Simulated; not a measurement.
Mulliken charges of `CBC(Cl)Br` from ωB97M-V/def2-TZVPP (PBE0-D4/def2-TZVP geometry).

```tsv
atom	x (Å)	y (Å)	z (Å)	charge (e)
C1	-1.171	0.407	-0.581	-0.335
B2	0.190	-0.339	-0.499	-0.182
C3	1.004	-0.477	0.829	-0.039
Cl4	0.227	-0.212	2.370	-0.053
Br5	2.056	1.102	0.214	-0.023
H6	-1.303	0.940	-1.524	0.121
H7	-1.368	1.081	0.254	0.100
H8	-1.951	-0.368	-0.560	0.115
H9	0.660	-0.917	-1.436	0.101
H10	1.739	-1.268	0.936	0.197
```

**Question.** By hand: the dipole of these point charges (1 e Å = 4.8032 D).

**Answer.** Σ q r = (0.150, -0.233, -0.061) e Å, of length 0.284 e Å = 1.36 D.

**Question.** How does the dipole of the full density compare? (Estimate.)

**Answer.** The calculation gave: (-0.017, -0.149, -0.073) e Å, 0.80 D; the point charges give 1.70 times that, at 39° from its direction.

Point charges leave out the atoms' own dipoles, such as those of lone pairs, and Mulliken's split depends on the basis, so the two needn't agree.

Wall-clock times of runs on this molecule (10 atoms): PBE0-D4/def2-TZVPP single point, 4.3 s; wB97M-V/def2-TZVPP single point, 16 s; PBE0-D4/def2-TZVP relaxation, 50 s. They ran on 4 threads of Arm Neoverse V1. The hosts were shared with other jobs. The program was a development build.
